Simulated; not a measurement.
C₁₂H₈ClI⁺ (relaxed from a model of dibenziodolium chloride, whose bonding it doesn't keep). Charge 1, multiplicity 2. Geometry r2SCAN-D4/def2-SVP, that of the neutral singlet; atoms count from 1.

```xyz
22

Cl    1.4000   -1.6597    1.7420
C    -1.1361    1.0861    3.1906
C    -1.6331    1.6883    2.0315
C    -1.1876    1.2581    0.7802
C    -0.2392    0.2305    0.6592
C     0.2376   -0.3661    1.8402
C    -0.2000    0.0544    3.0987
I     2.6767    1.5702   -0.2436
C     1.4185    0.2075   -1.2676
C     1.8110   -0.2337   -2.5350
C     0.9922   -1.1185   -3.2411
C    -0.2123   -1.5545   -2.6842
C    -0.5932   -1.1065   -1.4188
C     0.2137   -0.2213   -0.6830
H    -1.4775    1.4171    4.1756
H    -2.3674    2.4954    2.1004
H    -1.5654    1.7290   -0.1323
H     0.1963   -0.4331    3.9925
H     2.7511    0.1148   -2.9689
H     1.3028   -1.4640   -4.2313
H    -0.8566   -2.2462   -3.2340
H    -1.5314   -1.4478   -0.9712
```

In the def2 sets I takes a core potential; there is no spin–orbit coupling.

(1) Estimate the Mulliken populations from the PBE0/def2-TZVP orbitals of the program.

(2) Where does the spin sit?

(3) And the Mayer bond orders between heavy atoms (over 0.3)?

Results:

(1) 
| atom | charge (e) | spin (α − β) |
| --- | --- | --- |
| Cl1 | 0.00 | 0.06 |
| C2 | -0.06 | 0.03 |
| C3 | -0.11 | 0.12 |
| C4 | -0.14 | -0.03 |
| C5 | 0.03 | 0.05 |
| C6 | 0.13 | 0.11 |
| C7 | -0.20 | -0.01 |
| I8 | 0.29 | 0.35 |
| C9 | 0.11 | 0.11 |
| C10 | -0.20 | 0.01 |
| C11 | -0.08 | 0.01 |
| C12 | -0.07 | 0.17 |
| C13 | -0.16 | -0.05 |
| C14 | 0.06 | 0.09 |
| H15 | 0.17 | 0.00 |
| H16 | 0.17 | 0.00 |
| H17 | 0.16 | 0.00 |
| H18 | 0.17 | 0.00 |
| H19 | 0.18 | 0.00 |
| H20 | 0.18 | 0.00 |
| H21 | 0.18 | -0.01 |
| H22 | 0.17 | 0.00 |
Mulliken values depend strongly on the basis.

(2) Summed by element: Cl 0.06, C 0.60, I 0.35, H -0.01, of 1 unpaired in all. Largest on single atoms: I8 0.35, C12 0.17, C3 0.12.

(3) Cl1–C6 1.16 (1.74 Å); C2–C3 1.34 (1.40 Å); C2–C7 1.44 (1.40 Å); C3–C4 1.43 (1.40 Å); C4–C5 1.39 (1.40 Å); C5–C6 1.21 (1.41 Å); C5–C14 0.86 (1.49 Å); C6–C7 1.38 (1.40 Å); I8–C9 1.19 (2.12 Å); C9–C10 1.34 (1.40 Å); C9–C14 1.21 (1.41 Å); C10–C11 1.45 (1.40 Å); C11–C12 1.33 (1.40 Å); C12–C13 1.40 (1.40 Å); C13–C14 1.41 (1.41 Å).
